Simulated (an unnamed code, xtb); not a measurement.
Molecule: WO₂, net charge 0, singlet state. SMILES: [O]=[W]=[O]

Atoms: W1, O2, O3. Bonds: W1-O2, W1-O3.

Optimised bond lengths (Å) and angles (degrees) at several levels: GFN1-xTB with xtb; HF/def2-TZVP with the unnamed code; B3LYP-D3(BJ)/def2-TZVP with the unnamed code. HF and B3LYP are restricted closed-shell runs. The GFN1-xTB run, started from the bent B3LYP geometry, ended linear with a HOMO–LUMO gap of zero, so it does not describe the same closed-shell state.

```tsv
coordinate	GFN1-xTB	HF/def2-TZVP	B3LYP-D3(BJ)/def2-TZVP
W1-O2	1.699	1.660	1.689
O2-W1-O3	180.0	106.7	104.5
```
